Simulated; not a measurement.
`C=[CH][GeH3]` + `OC(F)(F)F` → `FC(F)(F)[O][GeH3]` + ethylene  (ligand exchange at a Ge–C bond)

Program: an electronic-structure code. Geometries: PBE0-D4/def2-TZVP. ΔE: electronic, gas phase. CBS: MP2 limit from def2 TZ/QZ plus the TZ coupled-cluster correction, frozen cores. This one scheme is used for every species. DFT in def2-TZVPP. B3LYP here is the variant with VWN-RPA as its local correlation; programs differ in this. HSE06 is defined as in plane-wave codes. For Ge outer-core shells are correlated without core-valence functions, which leaves a few kJ/mol of doubt a bond. Scalar relativity is left out up to krypton. One conformer a species, not always the lowest.

```csv
level,ΔE (kJ/mol),difference from CCSD(T)/CBS
PBE-D4,-40.3,4.5
BLYP-D4,-51.8,-7.0
r2SCAN-D4,-47.3,-2.5
B97M-V,-51.4,-6.6
PBE0-D4,-40.5,4.3
r2SCANh-D4,-46.6,-1.8
r2SCAN0-D4,-45.7,-0.9
HSE06-D4,-40.2,4.6
BHLYP-D4,-54.3,-9.5
CAM-B3LYP-D4,-53.5,-8.7
ωB97X-V,-51.0,-6.2
ωB97M-V,-48.9,-4.1
B2PLYP,-50.4,-5.6
PBE-QIDH,-42.5,2.3
PBE,-40.0,4.8
revPBE,-40.2,4.6
BLYP,-51.4,-6.6
r2SCAN,-47.2,-2.4
PBE0,-40.2,4.6
B3LYP,-51.1,-6.3
r2SCANh,-46.5,-1.7
r2SCAN0,-45.6,-0.8
HSE06,-40.0,4.8
BHLYP,-54.2,-9.4
CAM-B3LYP,-53.2,-8.4
LC-ωPBE,-44.9,-0.1
RPA@PBE/def2-TZVPP,-47.8,-3.0
HF/def2-SVP,-56.9,-12.1
MP2/def2-SVP,-47.8,-3.0
CCSD/def2-SVP,-50.4,-5.6
CCSD(T)/def2-SVP,-49.3,-4.5
HF/def2-TZVPP,-60.1,-15.3
MP2/def2-TZVPP,-44.7,0.1
SCS-MP2/def2-TZVPP,-49.5,-4.7
CCSD/def2-TZVPP,-47.1,-2.3
HF/def2-QZVPP,-61.9,-17.1
SCS-MP2/def2-QZVPP,-49.7,-4.9
HF/CBS(def2),-62.1,-17.3
MP2/CBS(def2),-43.7,1.1
CCSD/CBS(def2),-46.1,-1.3
CCSD(T)/CBS,-44.8,0
```

Largest T1 diagnostic among the species: 0.012.

In def2-TZVPP, CCSD(T) changes the Hartree–Fock value by +14.4 kJ/mol (the triples alone add +1.3 kJ/mol) and MP2 changes it by +15.4 kJ/mol. Leaving LDA and LC-ωPBE aside and taking each functional with its dispersion term where it has one, the values spread over 14.0 kJ/mol, from BHLYP-D4 to HSE06-D4. LDA lies +5.0 kJ/mol from PBE without D4.

CCSD(T)/CBS has its own doubt, a few kJ/mol and more with outer-core shells, so smaller differences from it don't rank the levels.

Wall-clock times of runs on species here (6 to 9 atoms): LC-wPBE/def2-TZVPP single point (2 runs), 0.65 to 2.8 s each; BHLYP-D4/def2-TZVPP single point (4 runs), 0.7 to 4 s each; B3LYP-D4/def2-TZVPP single point (4 runs), 0.85 to 5.5 s each; wB97X-V/def2-TZVPP single point (4 runs), 1.5 to 9 s each; wB97M-V/def2-TZVPP single point (4 runs), 2 to 14 s each; PBE0-D4/def2-TZVP vibrational analysis (4 runs), 12 s to 3.1 min each. They ran on 2 to 4 threads of AMD EPYC 7R13 or Arm Neoverse V1 (where recorded). Some hosts were shared with other jobs. The program was a development build.
